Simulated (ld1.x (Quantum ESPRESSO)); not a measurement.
# Pseudopotential generation for Yb: PAW, LDA (PZ), scalar-relativistic.

ld1.x (Quantum ESPRESSO) 7.5 was run on this input:

```
&input
   title='Yb', zed=70., rel=1, dft='PZ', iswitch=3,
   config='[Xe] 4f14 5d0 6s1 6p0',
   nld=3, rlderiv=4.30, eminld=-7.0, emaxld=5.0, deld=0.02
 /
 &inputp
   pseudotype=3, lpaw=.true., tm=.true., lloc=-2, rcloc=1.45,
   nlcc=.true., new_core_ps=.true., rcore=0.60,
   which_augfun='PSQ', rmatch_augfun_nc=.true.,
   file_pseudopw='Yb.UPF', file_wfcaegen='ae.wfc', file_wfcncgen='nc.wfc', file_beta='beta', file_chi='chi', file_wfcusgen='us.wfc'
 /
6
5S  1  0   2.00   0.00  1.55  1.70  0.0
6S  2  0   1.00   0.00  1.55  1.70  0.0
5P  2  1   6.00   0.00  0.45  0.60  0.0
6P  3  1   0.00   0.00  0.45  0.60  0.0
5D  3  2   0.00   0.00  3.00  3.95  0.0
5D  3  2   0.00   0.05  3.00  3.95  0.0
 &test
   configts(1)='5s2 5p6 5d0 6s1 6p0'
 /
```

Command:

```bash
ld1.x < Yb.in > Yb.out
```

Resulting log (shortened: banner, matrices, multipoles, cross overlaps and the repeated all-electron block are left out):

```
[... start of the log left out ...]

       r > 0.61 : true rho core
      Core charge pseudized with two Bessel functions
      Integrated core pseudo-charge :  41.70
      Wfc-us  5S rcutus= 1.693  Estimated cut-off energy=    18.46 Ry
      Wfc-us  6S rcutus= 1.693  Estimated cut-off energy=    35.11 Ry
      Wfc-us  5P rcutus= 0.607  Estimated cut-off energy=   307.62 Ry
      Wfc-us  6P rcutus= 0.607  Estimated cut-off energy=   318.13 Ry
      Wfc-us  5D rcutus= 3.961  Estimated cut-off energy=     7.47 Ry
      Wfc-us  5D rcutus= 3.961  Estimated cut-off energy=    13.56 Ry

     Required augmentation: PSQ   radius:    3.950000

     Q pseudized with Bessel functions
     Expected ecutrho=    1496.0073 due to l1=  1   l2=  2

     Estimated PAW energy = -622.850143 Ryd

     ------------------- End of pseudopotential generation -------------------

     Computing logarithmic derivative in   4.29639

       Warning: n=2, l=1 expected 0 nodes, found 1
       Setting wfc to zero for this iteration
       (This warning will only be printed once per wavefunction)

       Zero norm: self consistency problem; state:  2 (l=  1, j=0.0)

 %%%%%%%%%%%%%%%%%%%%%%%%%%%%%%%%%%%%%%%%%%%%%%%%%%%%%%%%%%%%%%%%%%%%%%%%%%%%%%
     Error in routine new_paw_hamiltonian (1):
     negative rho
 %%%%%%%%%%%%%%%%%%%%%%%%%%%%%%%%%%%%%%%%%%%%%%%%%%%%%%%%%%%%%%%%%%%%%%%%%%%%%%

     stopping ...
```

The run stopped because the pseudo-density turned negative during the self-consistent test, most likely because a state had been found with a wrong node count and its wave set to zero before.

The run took about 2.2 s on one core of a shared server CPU.
